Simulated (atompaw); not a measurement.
## How hard is this cobalt PAW (atompaw) potential?

| Item | Value |
| --- | --- |
| Element | Co |
| Generator | atompaw 4.2.0.5 |
| Type | PAW |
| Functional | LDA (PW92) |
| Relativity | scalar-relativistic |
| Frozen core | [Ne] |
| Valence charge | 17 |
| Reference configuration | 3s2 3p6 3d7 4s1.75 4p0.25 |
| Partial waves | 3s (bound); 4s (bound); 3p (bound); 4p (bound); 3d (bound); 3d channel at -0.35 Ry |
| Local potential | troulliermartins scheme with l = 3 at 1 Ry, radius 1.25 bohr |
| Core correction | smooth core density matched at 1.55 bohr |
| Augmentation charge | besselshape compensation charge, radius 1.75 bohr; PAW radius 1.85 bohr; waves and projectors: bloechl |

The pseudo-atom Hamiltonian at the reference potential is diagonalised in spherical Bessel functions j_l(qr) that vanish at 20 bohr, with q² up to the cutoff. All-electron valence levels (Ry): 3s -7.5237, 4s -0.4405, 3p -4.8516, 4p -0.1207, 3d -0.6572.

**Question.** How do the lowest levels (Ry) of each channel move with the cutoff, and are there ghosts?

**Answer.**

| cutoff (Ry) | s #1 | s #2 | s #3 | p #1 | p #2 | p #3 | d #1 | f #1 | f #2 | Σ f·Δε (mRy) |
| --- | --- | --- | --- | --- | --- | --- | --- | --- | --- | --- |
| 8 | -1.3093 | -0.1305 | 0.0261 | -1.0181 | -0.0136 | 0.0751 | 0.0402 | 0.1017 | 0.2270 | 40880.2 |
| 15 | -3.8969 | -0.3733 | -0.0039 | -2.1699 | -0.0492 | 0.0535 | -0.2664 | 0.1017 | 0.2270 | 26214.2 |
| 30 | -7.0121 | -0.4302 | -0.0086 | -4.0161 | -0.0978 | 0.0394 | -0.6064 | 0.1017 | 0.2270 | 6415.0 |
| 45 | -7.4764 | -0.4386 | -0.0093 | -4.6703 | -0.1147 | 0.0362 | -0.6468 | 0.1017 | 0.2270 | 1259.4 |
| 60 | -7.5140 | -0.4403 | -0.0095 | -4.8154 | -0.1192 | 0.0354 | -0.6536 | 0.1017 | 0.2270 | 262.0 |
| 90 | -7.5180 | -0.4404 | -0.0095 | -4.8506 | -0.1206 | 0.0351 | -0.6565 | 0.1017 | 0.2270 | 21.9 |
| 140 | -7.5235 | -0.4405 | -0.0095 | -4.8513 | -0.1206 | 0.0351 | -0.6571 | 0.1017 | 0.2270 | 2.6 |
| 200 | -7.5237 | -0.4405 | -0.0095 | -4.8515 | -0.1207 | 0.0351 | -0.6572 | 0.1017 | 0.2270 | 0.1 |
| 400 | -7.5237 | -0.4405 | -0.0095 | -4.8516 | -0.1207 | 0.0351 | -0.6572 | 0.1017 | 0.2270 | 0.0 |

Result: no extra level below or beside the all-electron valence levels (s, p, d, f tested); 10 mRy is reached at 120 Ry and 1 mRy at 160 Ry.

Run time: the atompaw run behind this needed 5.3 s (wall time) on one thread (processor not recorded).
